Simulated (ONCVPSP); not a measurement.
**An odd input for ONCVPSP 4.0.1 (americium (Am))**

Command:

```bash
oncvpsp.x < Am.dat > Am.out
```

Input:

```
# ATOM AND REFERENCE CONFIGURATION
# atsym  z   nc   nv     iexc    psfile
  Am 95.00   13    5  -116133      upf
#
#   n    l    f
    1    0    2.00
    2    0    2.00
    2    1    6.00
    3    0    2.00
    3    1    6.00
    3    2   10.00
    4    0    2.00
    4    1    6.00
    4    2   10.00
    4    3   14.00
    5    0    2.00
    5    1    6.00
    5    2   10.00
    5    3    7.00
    6    0    2.00
    6    1    6.00
    6    2    1.00
    7    0    1.00
#
# PSEUDOPOTENTIAL AND OPTIMIZATION
# lmax
    3
#
#   l,   rc,      ep,       ncon, nbas, qcut
    0    2.40    0.00    4    9    4.80
    1    1.60    0.00    4    8    5.20
    2    4.00    0.00    3    7    4.40
    3    0.50    0.00    5    9   12.10
#
# LOCAL POTENTIAL
# lloc, lpopt,  rc(5),   dvloc0
    3    5    1.50    0.00
#
# VANDERBILT-KLEINMAN-BYLANDER PROJECTORs
# l, nproj, debl
    0    2    1.10
    1    2    2.80
    2    1    3.30
    3    0    2.10
#
# MODEL CORE CHARGE
# icmod, fcfact, rcfact
    1    0.45    0.00
#
# LOG DERIVATIVE ANALYSIS
# epsh1, epsh2, depsh
   -3.00    5.00    0.02
#
# OUTPUT GRID
# rlmax, drl
    6.00    0.01
#
# TEST CONFIGURATIONS
# ncnf
    4
# nvcnf
#   n    l    f
    5
    5    3    7.00
    6    0    2.00
    6    1    6.00
    6    2    0.00
    7    0    2.00
#
    5
    5    3    7.00
    6    0    2.00
    6    1    6.00
    6    2    0.00
    7    0    1.00
#
    5
    5    3    7.00
    6    0    2.00
    6    1    6.00
    6    2    0.00
    7    0    0.00
#
    5
    5    3    7.00
    6    0    2.00
    6    1    6.00
    6    2    0.00
    7    0    1.50
#
```

This is an input that runs to its end, with one change: rc of l = 3 set to 0.50 bohr. The unchanged file is no sound one. Note: ghosts flagged at negative energy: s at -200.7 eV, d at -25.4 eV, p at -15.3 eV; no localised positive-energy state flagged. A true bound ghost makes a file unfit for plane-wave use.

Q: How does the run end?

A: The program stops during the generation: "ERROR pspot: first pseudo wave function has node, program will stop".

```
    Fraction of norm inside rc  0.613614
    Optimizing pswf for qcut=   4.40 a_B^-1,  ecut=   9.67 Ha
    Residual kinetic energy error=  7.21D-10 Ha

    Energy error per electron        Cutoff
         Ha          eV             Ha
         0.01000     0.27211        3.25
         0.00100     0.02721        4.67
         0.00010     0.00272        5.88
         0.00001     0.00027        6.83

Calculating optimized projector #   1

 for l=   3

    Fraction of norm inside rc  0.039663
    Optimizing pswf for qcut=  12.06 a_B^-1,  ecut=  72.76 Ha
    Residual kinetic energy error=  8.17D+00 Ha
 ERROR pspot:  first pseudo wave function has node,          program will stop
 ERROR pspot: try changing psp parameters for this l
```

Timing: of two timed runs behind this (1 unconverged or failed), the shorter lasted 3.2 s of wall time and the longer 7.2 s, on one thread (processor not recorded).
